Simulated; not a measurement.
A set of 12 reactions (group exchange), with CCSD(T)/CBS values in kJ/mol:

```tsv
reaction	ΔE
`F[SiH2]C[SiH2]Cl` + CH₄ → `C[SiH2]C[SiH2]F` + HCl	103.6
`OC(F)(F)[SiH2]Cl` + `COC1OB1F` → `FB1OC1[SiH2]Cl` + `COC(O)(F)F`	-56.3
`[NH2][In]([OH])[Br]` + CH₄ → `[CH3][In]([NH2])[OH]` + HBr	154.7
`FBO[SiH2][SiH3]` + `C=CCCO` → `OCCBF` + `C=CO[SiH2][SiH3]`	180.2
`C#CCC` + `[CH2]1[AlH][SiH2]1` → `C[CH]1[AlH][SiH2]1` + `C#CC`	10.6
`COC(F)[TeH]` + SiH₄ → `FC([SiH3])[TeH]` + CH₃OH	-28.9
`[SiH3][SiH2][TeH]` + `[CH3][SnH2][Cl]` → `[SiH3][CH2][SnH2][Cl]` + `[SiH3][TeH]`	3.6
`CCCCCCCS` + `CCCC` → `CCCCCCCCCCS` + CH₄	-7.4
`[F][AlH][SiH2]Cl` + CH₄ → `[CH3][AlH][SiH2]Cl` + H–F	191.2
`CC1BO1` + `[Cl][InH][Cl]` → `[Cl][In]([Cl])[CH]1BO1` + CH₄	-21.5
`O=C(/C=C(\O)c1ccccc1)C(F)(F)F` + `CCC` → `CC(C)C(=O)/C=C(\O)c1ccccc1` + `FC(F)F`	-81.2
`[SiH3][SiH2][TeH]` + `C[O][GeH3]` → `[GeH3][O]C[TeH]` + `[SiH3][SiH3]`	96.5
```

Program: an electronic-structure code. Geometries: PBE0-D4/def2-TZVP. ΔE: electronic, gas phase. CCSD(T)/CBS adds triple-zeta CCSD(T) − MP2 to the extrapolated MP2 energy (def2 sets, frozen cores). This one scheme is used for every species. Double bonds are as drawn, so ΔE can hold a change between cis and trans. DFT in def2-TZVPP. B3LYP here is the variant with VWN-RPA as its local correlation; programs differ in this. Elements past krypton have def2 core potentials. For Br, Ge, In, Sn, Te outer-core shells are correlated without core-valence functions, which leaves a few kJ/mol of doubt a bond. Scalar relativity is left out up to krypton. Each species was taken in one conformer, which may not be the lowest.

Problem. Give the mean, mean absolute and largest difference (level minus CCSD(T)/CBS, kJ/mol) for: PBE-D4, r2SCAN-D4, B3LYP-D4, ωB97X-V, r2SCAN, PBE0, B3LYP, CCSD/def2-TZVPP, CCSD(T)/def2-TZVPP, HF/def2-QZVPP, MP2/def2-QZVPP, SCS-MP2/def2-QZVPP, HF/CBS(def2), CCSD/CBS(def2). (Best estimate.)

Solution. The calculation gave: 
| level | mean | mean absolute | largest |
| --- | --- | --- | --- |
| PBE-D4 | -0.1 | 6.5 | -16.7 |
| r2SCAN-D4 | 2.2 | 3.9 | 9.5 |
| B3LYP-D4 | 2.1 | 4.3 | 10.2 |
| ωB97X-V | 2.4 | 3.9 | 11.8 |
| r2SCAN | 2.8 | 4.5 | 9.5 |
| PBE0 | 1.9 | 5.0 | -12.5 |
| B3LYP | 4.2 | 7.0 | -12.4 |
| CCSD/def2-TZVPP | 0.8 | 3.2 | 7.8 |
| CCSD(T)/def2-TZVPP | -0.4 | 2.2 | 8.1 |
| HF/def2-QZVPP | 9.2 | 13.1 | 26.1 |
| MP2/def2-QZVPP | -0.9 | 3.3 | -8.1 |
| SCS-MP2/def2-QZVPP | 1.1 | 2.3 | 7.5 |
| HF/CBS(def2) | 9.2 | 13.1 | 25.9 |
| CCSD/CBS(def2) | 1.2 | 1.9 | 4.8 |

The largest T1 diagnostic in the set is 0.015, for `[Cl][In]([Cl])[CH]1BO1` (customary mark 0.02).

CCSD(T)/CBS is a level of theory with its own doubt, and the functionals carry their triple-zeta basis error, so these figures describe this set and don't rank the functionals.

Wall times of runs on species here (2 to 33 atoms): PBE0-D4/def2-TZVPP single point (43 runs), 0.15 to 9.6 s each on 2 to 11 threads, plus one NVIDIA H100 GPU for 4 of the runs; r2SCAN-D4/def2-TZVPP single point (43 runs), 0.5 to 12 s each on 2 to 11 threads, plus one NVIDIA H100 GPU for 4 of the runs; MP2/def2-QZVPP single point (35 runs), 3.5 to 59 s each on 2 to 11 threads, plus one NVIDIA H100 GPU for 6 of the runs; PBE0-D4/def2-TZVP vibrational analysis (30 runs), 1.2 s to 5.8 min each on 2 to 4 threads, plus one NVIDIA H100 GPU for one of the runs. They ran on various AMD EPYC, Arm Neoverse and Intel Xeon processors (where recorded). Some hosts and some GPUs were shared, so the times are rough. The program was a development build.
